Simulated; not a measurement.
Start from `C[Se][SiH2][Se]C` and change one atom or group to get `CO[SiH2][Se]C`.

PBE0-D4/def2-TZVP geometries, multiplicity 1. Each molecule was computed in one conformer, which needn't be the lowest.

Scalar relativity is left out up to krypton.

| property | `C[Se][SiH2][Se]C` |
| --- | --- |
| HOMO–LUMO gap (ωB97M-V/def2-TZVPP) / eV | 10.24 |
| LUMO energy (ωB97M-V/def2-TZVPP) / eV | 1.49 |
| HOMO–LUMO gap (PBE/def2-TZVPP) / eV | 4.40 |
| size of the dipole moment (B3LYP/def2-TZVPP) / D | 2.04 |
| size of the dipole moment (PBE/def2-TZVPP) / D | 2.01 |
| LUMO energy (B3LYP/def2-TZVPP) / eV | -0.44 |

Give the same properties after the change, and the shifts. (Best estimate.)

The calculation gave: 
| property | `CO[SiH2][Se]C` | shift |
| --- | --- | --- |
| HOMO–LUMO gap (ωB97M-V/def2-TZVPP) / eV | 10.75 | 0.51 |
| LUMO energy (ωB97M-V/def2-TZVPP) / eV | 1.86 | 0.37 |
| HOMO–LUMO gap (PBE/def2-TZVPP) / eV | 4.76 | 0.36 |
| size of the dipole moment (B3LYP/def2-TZVPP) / D | 2.19 | 0.15 |
| size of the dipole moment (PBE/def2-TZVPP) / D | 2.14 | 0.13 |
| LUMO energy (B3LYP/def2-TZVPP) / eV | -0.18 | 0.26 |

With PBE0 the HOMO falls by 0.12 eV and the LUMO rises by 0.30 eV, so the gap widens by about 0.42 eV. PBE moves the HOMO by -0.10 eV and ωB97M-V by -0.15 eV. Dipoles are sizes alone; their direction can turn.

B3LYP here is the variant with VWN-RPA as its local correlation; programs differ in this.

Spin–orbit coupling is left out; it splits and shifts lone-pair levels of the heavy atoms by tenths of an eV.

Positive LUMOs are unbound, so they and the gaps depend on the basis.

Wall-clock times of runs on species here (13 atoms): PBE0-D4/def2-TZVPP single point (2 runs), 2.5 to 3.9 s each; wB97M-V/def2-TZVPP single point (2 runs), 4 to 6 s each; PBE0-D4/def2-TZVP relaxation (2 runs), 50 to 65 s each. They ran on one NVIDIA H100 GPU, with 2 threads of AMD EPYC 7R13. The hosts and some GPUs were shared with other jobs. The program was a development build.
